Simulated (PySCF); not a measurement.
Here is a job for PySCF.
```python
from pyscf import gto, scf, dft
import numpy

mol = gto.M(
    atom='''
C    -0.133637   -1.417541   -0.605264
C    -0.065112   -0.064440    0.045862
C    -0.372595    1.109740   -0.960778
C     1.401686    0.332935    0.466772
O    -0.860782    0.112973    1.131328
H     0.529901   -1.478869   -1.463337
H     0.141098   -2.207648    0.097301
H    -1.148631   -1.642986   -0.940387
H    -0.323475    2.076474   -0.466976
H     0.315942    1.080076   -1.797742
H    -1.399245    0.945577   -1.292093
H     2.059641    0.316660   -0.394798
H     1.703287   -0.412756    1.204140
H     1.425604    1.310702    0.940297
H    -1.399921   -0.655182    1.383422
''',
    basis='6-311++g**',
    charge=1,
    spin=1,
    verbose=4,
)
print('smallest overlap eigenvalue', numpy.linalg.eigvalsh(mol.intor('int1e_ovlp'))[0])

mf = dft.UKS(mol)
mf.xc = 'b3lyp'
mf = mf.density_fit(auxbasis='def2-universal-jkfit')
mf.kernel()
```

Problem. What does this run give for the nuclear repulsion energy, number of basis functions, total energy, Mulliken (on the basis functions themselves) charges in atom order, <S^2>, HOMO energy?

Solution. 
The nuclear repulsion energy comes out as 200.2782 Eh and the number of basis functions is 180. The total energy is -233.393350 Ha and the Mulliken (on the basis functions themselves) charges in atom order comes out as C1 -0.40, C2 -0.31, C3 -0.34, C4 -0.34, O5 0.10, H6 0.21, H7 0.21, H8 0.21, H9 0.22, H10 0.21, H11 0.23, H12 0.21, H13 0.23, H14 0.22, H15 0.34. The <S^2> comes out as 0.753. The HOMO energy is -14.44 eV.

These values belong to the state on which the SCF converged, which isn't shown to be the lowest.
